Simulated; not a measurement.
All-electron atom: Rf87+ in [Ne] 3s2 3p5.

All-electron calculation, Dirac Kohn-Sham, LDA (Slater exchange, Perdew-Wang correlation), spin-unpolarised, spherical densities, finite nucleus; open shells fill j = l - 1/2 first; Fermi nuclear charge, rms radius 5.95 fm (estimated from 0.836 A^(1/3) + 0.57 fm). Program: a radial shooting solver on a logarithmic mesh with Libxc functionals.

Energy parts (hartree):
total: -28266.5556
kinetic: 40281.0310
electron-nucleus: -70521.2914
Hartree: 2242.2732
exchange-correlation: -268.5684

Orbitals (lengths in bohr, moments of r in powers of bohr; r(90%) holds 90 % of the orbital's charge):
\begin{tabular}{lrrrrrr}
orbital & occ. & eigenvalue (hartree) & <1/r> & r(90%) & <r> & <r^2> \\ \hline
1s1/2 & 2 & -6085.668 & 155.7 & 0.0212 & 0.01125 & 0.0001815 \\
2s1/2 & 2 & -1437.953 & 40.97 & 0.0735 & 0.04594 & 0.002575 \\
2p1/2 & 2 & -1408.179 & 41.10 & 0.0627 & 0.03635 & 0.001707 \\
2p3/2 & 4 & -1139.966 & 26.55 & 0.0781 & 0.04806 & 0.002813 \\
3s1/2 & 2 & -566.3877 & 15.58 & 0.170 & 0.1151 & 0.01532 \\
3p1/2 & 2 & -555.0505 & 15.54 & 0.161 & 0.1064 & 0.01335 \\
3p3/2 & 3 & -482.2677 & 11.52 & 0.186 & 0.1244 & 0.01801 \\
\end{tabular}

The highest occupied level is 3p3/2 at -13123.2 eV. Summed over all electrons, <r^2> = 0.1315 bohr^2, which gives a Langevin (diamagnetic) susceptibility term of -0.104 x 10^-6 cm^3/mol. The electron density at the nucleus is 1.697e+07 e/bohr^3. For comparison, the ionisation energy in NIST's Atomic Spectra Database is 13190 eV (theoretical). In exact Kohn-Sham theory the highest level is minus the ionisation energy, but local and semilocal functionals leave it too shallow, through self-interaction and a potential that decays too fast; potentials with the right tail come closer.

Beside tabulated values, note that spin-unpolarised runs miss the spin-polarisation part of the exchange energy of open shells.

Time and hardware: the calculation behind this took 0.05 s of wall time on one thread (processor not recorded).
